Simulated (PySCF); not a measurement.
Isomers C2H10N2OSi2:

A. SMILES C=C[Si](N)(N)O[SiH3]
B. `N[SiH2]C(=O)NC[SiH3]`
C. `C[Si@](N)([SiH3])NC=O`

Spectrum 1. $^{1}$H NMR (300 MHz, computed): δ 8.30 (s, 1H), 4.68 (br s, 1H), 3.67 (s, 3H), 0.33 (s, 3H), 0.17 (br s, 2H). $^{13}$C{$^{1}$H} NMR (computed): δ 168.3 (CH), 3.1 (CH3).

Spectrum 2. $^{1}$H NMR (300 MHz, computed): δ 6.29 (m, 1H), 6.23 (m, 1H), 6.13 (m, 1H), 5.17 (s, 3H), 0.56 (br s, 4H). $^{13}$C{$^{1}$H} NMR (computed): δ 144.2 (CH), 140.3 (CH2).

Spectrum 3. $^{1}$H NMR (300 MHz, computed): δ 5.41 (br s, 1H), 4.88 (s, 2H), 4.63 (t, 3H), 2.52 (q, 2H), 0.53 (br s, 2H). $^{13}$C{$^{1}$H} NMR (computed): δ 187.2 (C), 25.0 (CH2).

PySCF 2.14.0 with density-fitted response routines calculation with shielding tensors at PBE0/pcSseg-1 (GIAO) and GFN2-xTB geometry; equivalent nuclei averaged, in vacuum, a single conformation, no relativistic terms.

Shifts are taken against calculated references (same method and geometry level): $^{1}$H (σ = 31.72 ppm) and $^{13}$C (σ = 186.93 ppm) vs TMS. Where no couplings were computed, multiplicities follow the n + 1 count of equivalent neighbours, and m marks all less simple cases (inequivalent or close neighbours, rings, F or P nearby). Acid and N–H amide carbonyl carbons lie up to 10 ppm further downfield in solution (hydrogen bonding). Shifts are as computed. Against solution values, carbons near 30 ppm lie about +3 ppm off and those near 130 ppm about +5 ppm. Of 1309 compounds with measured shifts, 239 miss one by over three times the rms of a fit or turn the order of signals round; such compounds aren't used in these exercises. OH and NH positions are gas-phase values without hydrogen bonding to other molecules.

Task: Match each spectrum to its structure.

Result: 1–C, 2–A, 3–B.

- Spectrum 1 (C): 2 $^{13}$C signals; δC 168.3 is an amide carbonyl carbon; δC 3.1 is a methyl carbon bonded to Si.
- Spectrum 2 (A): 2 $^{13}$C signals; δC 144.2 is an alkene CH; δC 140.3 is a terminal =CH2 carbon.
- Spectrum 3 (B): 2 $^{13}$C signals; δH 5.41 is the hydrogen on an amide-type nitrogen; δH 2.52 is the hydrogen on an sp3 CH2 bonded to N and Si.

Time and hardware: 3 timed runs behind this (PBE0/pcSseg-1 NMR shielding; inputs of 17 atoms) took 58 to 86 s of wall time each, on one thread of Arm Neoverse N1 or Intel Xeon at 2.5 GHz. The hosts were shared with other jobs, which can slow a run.
